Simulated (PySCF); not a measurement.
## Bond energies at PBE/def2-TZVPP beside a composite method

PySCF, lowest determinants of a PBE0 search. The composite is CCSD(T) extrapolated to the basis-set limit from two correlation-consistent sets, with core-valence (CV) and scalar-relativistic (SR) terms as its label shows; it has no spin–orbit coupling and nothing beyond (T).

```tsv
species	state (unpaired electrons)	De PBE (eV)	De composite (eV)	composite	dissociates to
GeH	doublet (π ↑)	2.92	2.95	CCSD(T)/CBS(DT)	Ge + H
AtF	singlet (closed shell)	3.30	2.92	CCSD(T)/CBS(TQ)+CV	At + F
SbCl	triplet (π ↑↑)	3.41	3.04	CCSD(T)/CBS(DT)	Sb + Cl
SeCl	doublet (π ↑)	3.12	2.75	CCSD(T)/CBS(TQ)	Se + Cl
SnCl	doublet (π ↑)	4.12	3.88	CCSD(T)/CBS(DT)	Sn + Cl
Rb2	singlet (closed shell)	0.53	0.51	CCSD(T)/CBS(DT)	Rb + Rb
GeO	singlet (closed shell)	7.33	6.95	CCSD(T)/CBS(DT)+CV	Ge + O
SeI	doublet (π ↑)	2.60	2.21	CCSD(T)/CBS(TQ)	Se + I
```

Does PBE bind more or less than the composite, by how much on average, and where is the difference largest?

PBE/def2-TZVPP binds more on average, method and basis taken together: the mean signed difference is +0.27 eV and the mean absolute one 0.27 eV; it is largest for SeI (+0.39 eV).

The molecules are drawn from runs that passed checks on state, spin purity and fit, so the hardest cases are missing and the errors look smaller than over all diatomics.

Correlated steps freeze the inner cores (4 to 28 orbitals); shallow outer-core shells are correlated. Closed-shell solutions of metal pairs were not tested for spin polarisation, which can lower them a little. Spin–orbit coupling is left out, which matters for elements this heavy, above all for dissociation energies. Where the molecule has an RHF reference, its open-shell atoms are computed with UHF. The CCSD T1 diagnostic is raised in GeO, a sign that a single reference may not be enough there. States were picked by a PBE0 search and need not be the measured ground states.
